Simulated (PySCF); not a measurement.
Geometry:
```
atom   x (Å)   y (Å)   z (Å)
  C1   1.922   0.079   0.555
  C2   0.654  -0.714   0.257
  C3  -0.389   0.138  -0.465
  C4  -1.641  -0.665  -0.790
  F5   0.171   0.550  -1.689
  C6  -0.795   1.399   0.454
  O7  -0.546   2.517   0.013
  O8  -1.321   1.052   1.519
  H9   1.676   0.932   1.181
 H10   2.658  -0.541   1.068
 H11   2.356   0.452  -0.371
 H12   0.199  -1.047   1.191
 H13   0.899  -1.595  -0.350
 H14  -1.398  -1.611  -1.281
 H15  -2.284  -0.080  -1.445
 H16  -2.170  -0.859   0.140
```

Total charge -1.

Geometry: GFN2-xTB; GIAO shifts from PySCF 2.14, gas phase, non-relativistic, averaged over equivalent atoms.

At wB97X-D/pcSseg-1 (176 basis functions, 21 s wall time on 1 thread of an AMD EPYC 7R13, shared host):
| atoms | δ (ppm) |
| --- | --- |
| C6 | 172.2 |
| C3 | 102.5 |
| C2 | 38.1 |
| C4 | 30.2 |
| C1 | 12.6 |
| F5 | -195.0 |
| O7 | 338.8 |
| O8 | 296.4 |
| H12 | 2.12 |
| H14/H15/H16 | 1.37 |
| H9/H10/H11 | 0.99 |
| H13 | 0.86 |

Scale: 13C (187.07 ppm), 1H (31.83 ppm) vs TMS; 19F (181.14 ppm) vs CFCl3; 17O (334.70 ppm) vs H2O (reference shieldings calculated alike).

Problem. Estimate the result of repeating the calculation with PBE0/pcSseg-1.

Solution. 
```json
{"atoms": "C6", "δ at PBE0/pcSseg-1": "170.9", "change": "-1.3"}
{"atoms": "C3", "δ at PBE0/pcSseg-1": "101.6", "change": "-0.9"}
{"atoms": "C2", "δ at PBE0/pcSseg-1": "38.5", "change": "+0.4"}
{"atoms": "C4", "δ at PBE0/pcSseg-1": "30.0", "change": "-0.2"}
{"atoms": "C1", "δ at PBE0/pcSseg-1": "12.4", "change": "-0.2"}
{"atoms": "F5", "δ at PBE0/pcSseg-1": "-201.8", "change": "-6.8"}
{"atoms": "O7", "δ at PBE0/pcSseg-1": "345.9", "change": "+7.1"}
{"atoms": "O8", "δ at PBE0/pcSseg-1": "303.8", "change": "+7.4"}
{"atoms": "H12", "δ at PBE0/pcSseg-1": "2.21", "change": "+0.09"}
{"atoms": "H14/H15/H16", "δ at PBE0/pcSseg-1": "1.38", "change": "+0.01"}
{"atoms": "H9/H10/H11", "δ at PBE0/pcSseg-1": "0.99", "change": "+0.00"}
{"atoms": "H13", "δ at PBE0/pcSseg-1": "0.85", "change": "-0.01"}
```

Shifts are taken against calculated references (same method and geometry level): TMS for 13C (σ = 186.93 ppm), 1H (σ = 31.72 ppm); 19F (σ = 170.95 ppm) vs CFCl3; 17O (σ = 336.08 ppm) against H2O.

The largest change is at O8 (carboxylate oxygen). Cost: 176 basis functions, 23 s wall time on 1 thread of an x86-64 server CPU, shared host. The order of the carbon signals is the same at both levels.

Unscaled 19F shifts against computed CFCl3 carry errors that often reach 10 to 50 ppm. Unscaled 17O shifts of doubly bonded oxygen tend to come out too high, by tens of ppm or more. Experimental scales use liquid or dissolved standards, which lie at an offset from isolated H2O (liquid H2O: subtract about 36 ppm).
